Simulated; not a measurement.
Cost and result for the atomization energy of CH2BNO (`OC1=NB1`) (6 atoms, 6 bonds).

Total charge 0; spin multiplicity 1. The structure was optimised at the PBE0-D4/def2-TZVP level. It is one conformer, not always the lowest. Program: an electronic-structure code. All runs use 2 threads of an Arm Neoverse V2 on a shared host. Times are those of one run each, without the atoms' runs, and a repeat can differ threefold. Electronic energies, without spin–orbit coupling; frozen cores. CCSD(T)/CBS adds CCSD(T) − MP2 in def2-TZVPP to the MP2 limit, and its time is that of the two runs behind it. T1 = 0.014. B3LYP takes the VWN-RPA correlation (the form of Gaussian; ORCA's B3LYP/G). HSE06 is the plane-wave form, built on full-range PBE exchange.

CCSD(T)/CBS is a level of theory with its own doubt, some kJ/mol a heavy atom from the limit and from the frozen cores, so smaller differences don't rank the functionals.

| level | functions | wall time |
| --- | --- | --- |
| CCSD(T)/def2-SVP | 66 | 0.9 s |
| revPBE-D4/def2-TZVPP | 152 | 1 s |
| PBE-D4/def2-TZVPP (with forces) | 152 | 1.2 s |
| PBE0-D4/def2-TZVPP | 152 | 1.2 s |
| BHLYP-D4/def2-TZVPP | 152 | 1.3 s |
| HSE06-D4/def2-TZVPP | 152 | 1.4 s |
| B3LYP-D4/def2-TZVPP (with forces) | 152 | 1.6 s |
| PBE-QIDH/def2-TZVPP | 152 | 2.1 s |
| ωB97X-V/def2-TZVPP | 152 | 3.7 s |
| ωB97M-V/def2-TZVPP (with forces) | 152 | 4.7 s |
| MP2/def2-QZVPP | 288 | 6.5 s |
| CCSD(T)/def2-TZVPP | 152 | 14 s |
| CCSD(T)/CBS(def2) | – | 21 s |

Question: What atomization energy does each give, and how far from CCSD(T)/CBS? (Best estimate.)

Answer: the program gave:
```json
{"level": "CCSD(T)/def2-SVP", "atomization (kJ/mol)": "2346.4", "difference from CCSD(T)/CBS": "-134.4", "per bond": "-22.4"}
{"level": "revPBE-D4/def2-TZVPP", "atomization (kJ/mol)": "2538.5", "difference from CCSD(T)/CBS": "57.7", "per bond": "9.6"}
{"level": "PBE-D4/def2-TZVPP (with forces)", "atomization (kJ/mol)": "2631.0", "difference from CCSD(T)/CBS": "150.2", "per bond": "25.0"}
{"level": "PBE0-D4/def2-TZVPP", "atomization (kJ/mol)": "2533.6", "difference from CCSD(T)/CBS": "52.8", "per bond": "8.8"}
{"level": "BHLYP-D4/def2-TZVPP", "atomization (kJ/mol)": "2379.5", "difference from CCSD(T)/CBS": "-101.3", "per bond": "-16.9"}
{"level": "HSE06-D4/def2-TZVPP", "atomization (kJ/mol)": "2536.7", "difference from CCSD(T)/CBS": "55.9", "per bond": "9.3"}
{"level": "B3LYP-D4/def2-TZVPP (with forces)", "atomization (kJ/mol)": "2510.7", "difference from CCSD(T)/CBS": "29.9", "per bond": "5.0"}
{"level": "PBE-QIDH/def2-TZVPP", "atomization (kJ/mol)": "2487.5", "difference from CCSD(T)/CBS": "6.7", "per bond": "1.1"}
{"level": "ωB97X-V/def2-TZVPP", "atomization (kJ/mol)": "2515.1", "difference from CCSD(T)/CBS": "34.3", "per bond": "5.7"}
{"level": "ωB97M-V/def2-TZVPP (with forces)", "atomization (kJ/mol)": "2526.1", "difference from CCSD(T)/CBS": "45.3", "per bond": "7.6"}
{"level": "MP2/def2-QZVPP", "atomization (kJ/mol)": "2551.7", "difference from CCSD(T)/CBS": "70.9", "per bond": "11.8"}
{"level": "CCSD(T)/def2-TZVPP", "atomization (kJ/mol)": "2399.9", "difference from CCSD(T)/CBS": "-80.9", "per bond": "-13.5"}
{"level": "CCSD(T)/CBS(def2)", "atomization (kJ/mol)": "2480.8", "difference from CCSD(T)/CBS": "0.0", "per bond": "0.0"}
```

In def2-TZVPP, CCSD(T) changes the Hartree–Fock value by +740.1 kJ/mol (the triples alone add +60.4 kJ/mol) and MP2 changes it by +843.8 kJ/mol; breaking electron pairs costs correlation energy, which Hartree–Fock lacks. From r2SCAN to r2SCAN0 (25 % exact exchange), in def2-TZVPP and without D4, the atomization energy moves by −74.7 kJ/mol: exact exchange takes away binding that semilocal exchange gives to molecules. The D4 term adds +13.2 kJ/mol with B3LYP and +6.7 kJ/mol with PBE0; it sums over pairs of atoms, weighted by their polarisabilities, and B3LYP, whose exchange is more repulsive, gets the larger term.
